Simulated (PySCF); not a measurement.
PySCF was given this input:
```python
from pyscf import gto, scf, dft

mol = gto.M(
    atom='''
F     0.06162275    0.01458814    1.78763541
Si    0.00615497    0.00145709    0.17855170
Cl    1.73866429   -0.78390655   -0.41847415
Cl   -0.21267664    1.90476032   -0.37314928
Cl   -1.56368026   -1.12977685   -0.30181437
''',
    basis='def2-sv(p)',
    verbose=4,
    max_memory=1800,
)

mf = dft.RKS(mol)
mf.xc = 'pbe'
mf = mf.density_fit(auxbasis='def2-universal-jkfit')
mf.kernel()
```

### Question
Give the Mulliken (on the basis functions themselves) charges in atom order at the level DF-PBE/def2-SV(P) in PySCF.

### Answer
F1 -0.26, Si2 0.69, Cl3 -0.14, Cl4 -0.14, Cl5 -0.14

### Question
Give the nuclear repulsion energy at the level DF-PBE/def2-SV(P).

### Answer
453.2377 Eh

### Question
Give the dipole moment at the level DF-PBE/def2-SV(P).

### Answer
0.88 D

### Question
Predict the HOMO-LUMO gap from DF-PBE/def2-SV(P).

### Answer
7.13 eV

### Question
What is the computed total energy (DF-PBE/def2-SV(P))?

### Answer
-48129.6573 eV

### Question
Give the number of basis functions at the level DF-PBE/def2-SV(P).

### Answer
86
